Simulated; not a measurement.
Species: Lv I. Configuration: [Rn] 5f14 6d10 7s2 7p4 (a chosen configuration; the ground configuration is not known).

Calculated with a radial shooting solver on a logarithmic mesh with Libxc functionals: Dirac Kohn-Sham, exchange-only B88, spin-unpolarised, spherical densities, finite nucleus; open shells are shared between the two j in proportion to 2j + 1; Fermi nuclear charge, rms radius 6.12 fm (estimated from 0.836 A^(1/3) + 0.57 fm).

Energy parts (eV):
part                   energy
total             -1421379.06
kinetic            2120216.50
electron-nucleus  -4020185.81
Hartree             499062.70
exchange            -20472.44

Orbitals (lengths in bohr, moments of r in powers of bohr; <r^-3> diverges for s and p1/2; r(90%) holds 90 % of the orbital's charge):
orbital     occ.  eigenvalue (eV)  r(90%)      <r^2>       <r>  <r^-3>  small-component weight
1s1/2          2        -210993.8  0.0176  0.0001238  0.009154       -                2.26e-01
2s1/2          2        -43652.24  0.0610   0.001743   0.03748       -                5.63e-02
2p1/2          2        -42726.87  0.0509   0.001095   0.02864       -                5.74e-02
2p3/2          4        -29405.72  0.0699   0.002242   0.04280   85130                4.19e-02
3s1/2          2        -11800.22   0.149    0.01164    0.1000       -                1.98e-02
3p1/2          2        -11307.95   0.141    0.01005   0.09192       -                2.00e-02
3p3/2          4        -8066.742   0.176    0.01603    0.1172   23560                1.54e-02
3d3/2          4        -7257.316   0.155    0.01168   0.09963    4280                1.53e-02
3d5/2          6        -6730.732   0.164    0.01317    0.1063    2751                1.44e-02
4s1/2          2        -3436.715   0.309    0.05236    0.2148       -                7.80e-03
4p1/2          2        -3186.354   0.305    0.05034    0.2096       -                7.77e-03
4p3/2          4        -2251.853   0.368    0.07411    0.2552    7028                5.99e-03
4d3/2          4        -1854.807   0.363    0.06986    0.2462    1258                5.75e-03
4d5/2          6        -1710.307   0.379    0.07646    0.2579   777.0                5.41e-03
4f5/2          6        -1190.746   0.360    0.06463    0.2368   213.9                5.05e-03
4f7/2          8        -1147.731   0.367    0.06749    0.2423   192.1                4.90e-03
5s1/2          2        -928.2428   0.594     0.1999    0.4224       -                3.02e-03
5p1/2          2        -812.7575   0.606     0.2052    0.4270       -                2.92e-03
5p3/2          4        -538.0174   0.728     0.2973    0.5146    2061                2.20e-03
5d3/2          4        -367.8842   0.776     0.3298    0.5396   337.8                1.95e-03
5d5/2          6        -330.0740   0.811     0.3608    0.5647   204.1                1.81e-03
6s1/2          2        -187.2291    1.18     0.7943    0.8447       -                9.57e-04
6p1/2          2        -143.0909    1.26     0.8860    0.8906       -                8.63e-04
5f5/2          6        -126.9811   0.947     0.4656    0.6348   43.78                1.38e-03
5f7/2          8        -118.4522   0.970     0.4877    0.6496   38.69                1.33e-03
6p3/2          4         -80.3898    1.57      1.373     1.108   442.4                5.73e-04
6d3/2          4         -28.0445    2.00      2.111     1.362   51.53                3.77e-04
6d5/2          6         -22.4834    2.15      2.421     1.457   29.29                3.30e-04
7s1/2          2         -20.0479    2.84      4.384     1.976       -                1.82e-04
7p1/2    1.33333          -9.6197    3.48      6.334     2.357       -                1.24e-04
7p3/2    2.66667          -3.3665    5.26      13.82     3.447   34.19                5.38e-05

The highest occupied level is 7p3/2 at -3.366 eV. The electron density at the nucleus is 5.053e+07 e/bohr^3. Summed over all electrons, <r^2> = 100.5 bohr^2, which gives a Langevin (diamagnetic) susceptibility term of -79.6 x 10^-6 cm^3/mol. The density falls to 0.001 e/bohr^3 at r = 4.99 bohr.

The calculation behind this needed 0.31 s on one thread (processor not recorded).
